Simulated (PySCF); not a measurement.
PySCF input:

```python
from pyscf import gto, scf, dft

mol = gto.M(
    atom='''
    H    -0.00000000   -0.00000000   -1.76984242
    B    -0.00000000   -0.00000000   -0.60173872
    O     0.00000000    0.00000000    0.59731700
    ''',
    basis='def2-tzvpd',
    charge=0,
    spin=0,
    verbose=4,
)

mf = dft.RKS(mol, xc='bp86').density_fit(auxbasis='def2-universal-jkfit')
mf.grids.level = 3
mf.conv_tol = 1e-9
mf.max_cycle = 100
mf.max_memory = 1500
mf.kernel()
if not mf.converged:
    mf = mf.newton()
    mf.kernel(mf.make_rdm1())
mf.analyze()
```

Question: What final total energy does it print?

Answer: -100.74758 Eh (BP86/def2-TZVPD).
